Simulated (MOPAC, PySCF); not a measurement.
perfluorododecahedrane C20F20, neutral singlet in the gas phase. The geometry has Ih symmetry (within 0.05 Å) and had no frequency check at the DFT level, so a distortion to lower symmetry isn't ruled out.

Cartesian coordinates (Å):
```xyz
40

F      0.2937     3.5374     0.0039
C      0.1814     2.1852     0.0024
C      1.0178     1.5541     1.1648
F      1.6476     2.5158     1.8855
C      2.0509     0.5625     0.5339
F      3.3201     0.9106     0.8643
C      1.8531     0.5807    -1.0182
F      2.9998     0.9401    -1.6482
C      0.6977     1.5835    -1.3467
F      1.1294     2.5634    -2.1800
C     -0.4744     0.7750    -1.9955
F     -0.7681     1.2546    -3.2304
C     -1.7152     0.8770    -1.0473
F     -2.7765     1.4197    -1.6955
C     -1.3098     1.7485     0.1874
F     -2.1203     2.8305     0.3034
C     -1.3950     0.8476     1.4640
F     -2.2582     1.3722     2.3700
C      0.0435     0.7275     2.0680
F      0.0704     1.1777     3.3477
C      0.4744    -0.7750     1.9955
F      0.7680    -1.2546     3.2304
C      1.7152    -0.8770     1.0473
F      2.7766    -1.4197     1.6955
C      1.3098    -1.7485    -0.1874
F      2.1203    -2.8305    -0.3034
C      1.3950    -0.8476    -1.4640
F      2.2582    -1.3721    -2.3700
C     -0.0435    -0.7275    -2.0680
F     -0.0704    -1.1777    -3.3477
C     -1.0178    -1.5541    -1.1647
F     -1.6476    -2.5158    -1.8855
C     -2.0509    -0.5625    -0.5339
F     -3.3201    -0.9106    -0.8643
C     -1.8531    -0.5807     1.0182
F     -2.9998    -0.9401     1.6483
C     -0.6976    -1.5835     1.3467
F     -1.1294    -2.5634     2.1800
C     -0.1814    -2.1852    -0.0024
F     -0.2937    -3.5374    -0.0039
```
Charge 0, multiplicity 1.

All levels are single points at this geometry (PBE-D3(BJ)/def2-SVP); Pople sets use spherical d functions. Orbital energies aren't observables, and empty levels follow the basis.

```csv
level,HOMO (eV),LUMO (eV),gap (eV),dipole (D),"vertical IE, Delta-SCF (eV)"
B3LYP-D3(BJ)/def2-SVP in PySCF,-9.91,-4.13,5.77,0.00,11.47
PBE-D3(BJ)/def2-SVP in PySCF,-8.27,-4.63,3.64,0.00,–
HF/STO-3G in PySCF,-10.35,8.44,18.79,0.00,–
AM1 in MOPAC,-12.87,-0.81,12.06,0.00,–
PM3 in MOPAC,-14.40,-1.33,13.06,0.00,–
PM6 in MOPAC,-13.46,-0.71,12.74,0.00,–
PM7 in MOPAC,-13.58,-0.95,12.63,0.00,–
```
